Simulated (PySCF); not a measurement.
# Substituent chemical shifts

Parent skeleton `[SiH3:1][C:2]#[C:3][SiH3:4]`; one hydrogen on atom 1 is replaced by X. Hydrogens on one atom are averaged.

- shieldings: GIAO PBE0/pcSseg-1
- geometry from GFN2-xTB
- code: PySCF
- in vacuum, no relativistic terms, single conformer, averaged over atoms made equivalent by symmetry, fast rotation or ring inversion

Referencing at the same level of theory: 29Si (349.16 ppm), 13C (186.93 ppm), 1H (31.72 ppm) against TMS.

Parent (X = H): Si1 -99.6, C2 114.4, C3 114.4, Si4 -99.6, H(Si1) 4.23, H(Si4) 4.23 ppm. Effects are Δδ = δ(X) − δ(H), positive for deshielding.

Question: Order these by the shift of C3, most shielded first.
A. X = COCH3
B. X = CN
C. X = OiPr
D. X = Ph

Answer: C (-2.4 ppm), D (+0.2 ppm), A (+1.8 ppm), B (+4.8 ppm).

Question: Order these by the shift of Si1, most shielded first.
A. X = CN
B. X = SCH3
C. X = CH2F
D. X = OiPr
E. X = Ph
F. X = COCH3

Answer: A (+1.8 ppm), F (+8.9 ppm), C (+25.2 ppm), E (+30.6 ppm), D (+41.9 ppm), B (+46.7 ppm).

Question: Order these by the shift of C2, most shielded first.
A. X = CN
B. X = Ph
C. X = OiPr
D. X = SCH3

Answer: A (-5.6 ppm), D (+1.1 ppm), B (+3.5 ppm), C (+9.0 ppm).

Cost: 7 timed runs behind this (PBE0/pcSseg-1 NMR shielding; inputs of 10 to 20 atoms) took 5.5 to 96 s of wall time each (median 39 s), on one thread of Arm Neoverse N1 (where recorded). Some hosts were shared with other jobs, which can slow a run.
